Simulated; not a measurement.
Reaction: CH2FNOSi (fluoro(isocyanato)silane, SMILES O=C=N[SiH2]F) → SiH2F (SMILES F[SiH2], doublet) + NCO (SMILES [N]=C=O, doublet) (the N-Si bond breaks)
Each species at its own B3LYP-D3(BJ)/def2-TZVP minimum, one conformer.

Quantity: bond dissociation energy (enthalpy at 298 K, B3LYP-D3(BJ) rigid-rotor harmonic-oscillator terms), in kJ/mol. Open shells are spin-unrestricted; no spin-orbit coupling. CBS(X,Y): correlation extrapolated as X^-3, Hartree-Fock from the larger set. A bracket is a step between two methods taken in the basis named. Functionals run without relativity, which enters their misses. Double hybrids freeze cores in their MP2 part. '+ core + X2C': CCSD(T) terms for core correlation (cc-pwCVTZ, 1s frozen past Ne) and scalar relativity (cc-pVTZ-DK). The UHF reference of CNO ([N]=C=O, doublet) is spin-contaminated (<S^2> up to 0.10 over the pure value in the sets run).

CCSD(T)/CBS(cc-pV(T+d)Z,cc-pV(Q+d)Z) + [CCSDT(Q) - CCSD(T)]/cc-pV(D+d)Z + core + X2C gives 518.1 kJ/mol.

### Question
How far off this value is PBE/def2-TZVPD, in which direction, and which of these levels come nearer: r2SCAN/def2-TZVPD, PBE0/def2-TZVPD, wB97M-V/def2-TZVPD, B2PLYP/def2-TZVPD, CCSD(T)/CBS(cc-pV(T+d)Z,cc-pV(Q+d)Z) + core + X2C?

### Answer
PBE gives 483.8 kJ/mol, 34.3 kJ/mol below it. Differences of the others: r2SCAN/def2-TZVPD -28.4; PBE0/def2-TZVPD -22.9; wB97M-V/def2-TZVPD -3.9; B2PLYP/def2-TZVPD -12.1; CCSD(T)/CBS(cc-pV(T+d)Z,cc-pV(Q+d)Z) + core + X2C 3.3 kJ/mol. Nearer than PBE: r2SCAN/def2-TZVPD, PBE0/def2-TZVPD, wB97M-V/def2-TZVPD, B2PLYP/def2-TZVPD, CCSD(T)/CBS(cc-pV(T+d)Z,cc-pV(Q+d)Z) + core + X2C.
